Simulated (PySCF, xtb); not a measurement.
C₃H₆OSi, SMILES O=C1CC[SiH2]1.

Harmonic wavenumbers (cm⁻¹) from GFN2-xTB (xtb) at its own minimum, in rising order: 31, 289, 379, 416, 473, 523, 590, 650, 687, 738, 777, 813, 998, 1004, 1025, 1174, 1192, 1233, 1425, 1483, 1791, 2288, 2293, 2978, 2995, 3008, 3022.

### Question
What does ωB97X-D3(BJ)/def2-SVP (PySCF) give at its own minimum? (The exact figures need the calculation; the answer reports its results.)

### Answer
57, 303, 368, 437, 523, 573, 610, 724, 737, 792, 879, 955, 974, 1012, 1035, 1154, 1222, 1253, 1410, 1442, 1904, 2251, 2259, 3077, 3114, 3144, 3180. Paired by order, the mean absolute difference is 55 cm⁻¹ and the zero-point energies are 49.0 and 50.6 kcal/mol.
